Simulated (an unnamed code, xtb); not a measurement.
System: BeHCl, charge 0, multiplicity 1. SMILES: [BeH][Cl]

Atoms: Be1, H2, Cl3. Bonds: Be1-H2, Be1-Cl3.

Optimised bond lengths (Å) and angles (degrees) at several levels: GFN-FF with xtb; GFN2-xTB with xtb; PBE/def2-TZVP with the unnamed code; r2SCAN/def2-TZVP with the unnamed code; B3LYP-D3(BJ)/def2-TZVP with the unnamed code; PBE0/def2-TZVP with the unnamed code; wB97X-V/def2-TZVP with the unnamed code.

```json
[
 {"coordinate": "Be1-H2", "GFN-FF": "1.345", "GFN2-xTB": "1.267", "PBE/def2-TZVP": "1.337", "r2SCAN/def2-TZVP": "1.329", "B3LYP-D3(BJ)/def2-TZVP": "[?]", "PBE0/def2-TZVP": "1.331", "wB97X-V/def2-TZVP": "1.330"},
 {"coordinate": "Be1-Cl3", "GFN-FF": "1.984", "GFN2-xTB": "1.756", "PBE/def2-TZVP": "1.810", "r2SCAN/def2-TZVP": "1.806", "B3LYP-D3(BJ)/def2-TZVP": "[?]", "PBE0/def2-TZVP": "1.803", "wB97X-V/def2-TZVP": "1.807"},
 {"coordinate": "H2-Be1-Cl3", "GFN-FF": "180.0", "GFN2-xTB": "180.0", "PBE/def2-TZVP": "180.0", "r2SCAN/def2-TZVP": "180.0", "B3LYP-D3(BJ)/def2-TZVP": "[?]", "PBE0/def2-TZVP": "180.0", "wB97X-V/def2-TZVP": "180.0"}
]
```

Fill in the missing entries.


- Be1-H2, B3LYP-D3(BJ)/def2-TZVP: 1.323
- Be1-Cl3, B3LYP-D3(BJ)/def2-TZVP: 1.806
- H2-Be1-Cl3, B3LYP-D3(BJ)/def2-TZVP: 180.0
